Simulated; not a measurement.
Input (CCSD(T)/STO-3G):

Input:
```yaml
crystal:
  periodic: [false, false, false]
  atoms:
    - {symbol: Al, position_ang: [-0.00000000, -0.00000000, -0.53575021]}
    - {symbol: O, position_ang: [-0.00000000, -0.00000000, -2.24291911]}
    - {symbol: Cl, position_ang: [0.00000000, 0.00000000, 1.46518269]}
basis:
  gaussian:
    orbitals: STO-3G
total_charge: 1
magnetization: {spin_polarized: true, initial_magnetization: 1}
correlation: {method: ccsd_t, electrons: outside_noble_gas}
```

End of the output:

```
determinant -20876.61141102 eV, -767.2013186796 hartree, with singles and doubles -20878.38048258 eV, -767.2663308603 hartree
11 core orbitals not correlated
reference -20879.44830536 eV, -767.3055726235 hartree; 8, 7 occupied and 4, 5 virtual orbitals, 259 factors
second order -1.35477784 eV of doubles, -0.00000000 eV of singles
coupled cluster: 0.04 GiB planned
cycle   1  -1.76689500 eV  change   -1.4e-3 eV  update   2.3e-3
cycle   2  -1.76892443 eV  change   -2.0e-3 eV  update   1.7e-3
cycle   3  -1.77036588 eV  change   -1.4e-3 eV  update   1.0e-3
cycle   4  -1.77088352 eV  change   -5.2e-4 eV  update   3.9e-4
cycle   5  -1.77139972 eV  change   -5.2e-4 eV  update   1.2e-4
cycle   6  -1.77150388 eV  change   -1.0e-4 eV  update   5.8e-5
cycle   7  -1.77149627 eV  change    7.6e-6 eV  update   2.6e-5
cycle   8  -1.77148633 eV  change    9.9e-6 eV  update   1.3e-5
perturbative correction -0.13414568 eV, -0.0049297628 hartree
Total energy: -20881.35393737 eV, -767.3756033082 hartree
```
